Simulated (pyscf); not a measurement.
# Concerted two-bond exchange: CuH + HO–SiH₂–OH → HO–Cu + silanol (HO–SiH₃)

Gas phase, singlet surface, charge 0. Bonds broken: Cu1–H7, O2–Si5. Bonds formed: Cu1–O2, Si5–H7. PySCF, gas phase, ωB97X-D3(BJ)/def2-SVP geometries.

Transition state (Å):

```xyz
9

Cu     0.3959    -0.5471     0.8954
O     -1.4150    -0.8938     0.7941
H     -1.6319    -1.7654     0.4403
O     -1.6717     1.3827    -0.4861
Si    -0.4333     0.3953    -0.9564
H     -2.2204     0.8722     0.1322
H      1.5993     0.1191     0.3351
H     -0.7083    -0.7815    -1.8253
H      0.5041     1.2933    -1.6738
```

One imaginary mode, 305i cm⁻¹; descent along it reached the two sides named, in the forms told below.

```csv
bond,change,reactant side (Å),saddle,product side
Cu1–H7,breaks,1.497,1.485,1.611
O2–Si5,breaks,1.700,2.385,3.3
Cu1–O2,forms,1.985,1.847,1.835
Si5–H7,forms,4.5,2.424,1.643
```

Electronic energies relative to the separated reactants (eV):

| level | barrier | reaction energy | reverse barrier |
|---|---|---|---|
| ωB97X-D3(BJ)/def2-TZVP | 0.52 | +1.21 | -0.70 |
| PBE/def2-TZVP | 0.37 | +1.24 | -0.86 |
| r²SCAN/def2-TZVP | 0.27 | +1.28 | -1.00 |
| B3LYP-D3(BJ)/def2-TZVP | 0.76 | +1.30 | -0.54 |
| PBE0-D3(BJ)/def2-TZVP | 0.62 | +1.29 | -0.67 |
| M06-2X/def2-TZVP | 1.17 | +1.27 | -0.10 |
| ωB97M-D3(BJ)/def2-TZVP | 0.78 | +1.33 | -0.55 |
| HF/def2-TZVP | 2.26 | +1.26 | 1.00 |

With ωB97M-D3(BJ)/def2-TZVP energies and thermal terms (ideal gas, 1 atm, RRHO with modes under 100 cm⁻¹ raised to 100, one conformer, R ln 2 for chiral ones without a mode under 150 cm⁻¹), in eV:

```csv
T (K),ΔH‡,ΔG‡,ΔH,ΔG
298,0.81,1.27,+1.34,+1.27
600,0.81,1.74,+1.32,+1.20
900,0.81,2.20,+1.31,+1.15
1200,0.83,2.66,+1.29,+1.09
```

On the reactant side the descent ends in an adduct with a Cu–O contact (not fully relaxed), 0.94 eV under the separated species and 1.45 eV under the saddle at ωB97X-D3(BJ)/def2-TZVP. On the product side the descent ends in an adduct with a Cu–Si, Cu–H contact, 1.33 eV under the separated species and 0.64 eV under the saddle at ωB97X-D3(BJ)/def2-TZVP. At ωB97X-D3(BJ)/def2-TZVP, PBE, r²SCAN, B3LYP-D3(BJ), PBE0-D3(BJ), M06-2X, ωB97M-D3(BJ) the saddle lies under the separated products, which points to a path from their complex (located at ωB97X-D3(BJ) alone), and parting the products costs more than the saddle. What is counted as formed (Cu–O) is already present as a longer contact in the reactant adduct; forming that adduct is a step of its own. What is counted as broken (Cu–H) persists as a longer contact in the product adduct; parting that adduct is a step of its own. This saddle turned up in a search for another step; its sides and bond changes are read from the two ends of the descent. One saddle was located; it need not be the lowest between these sides.
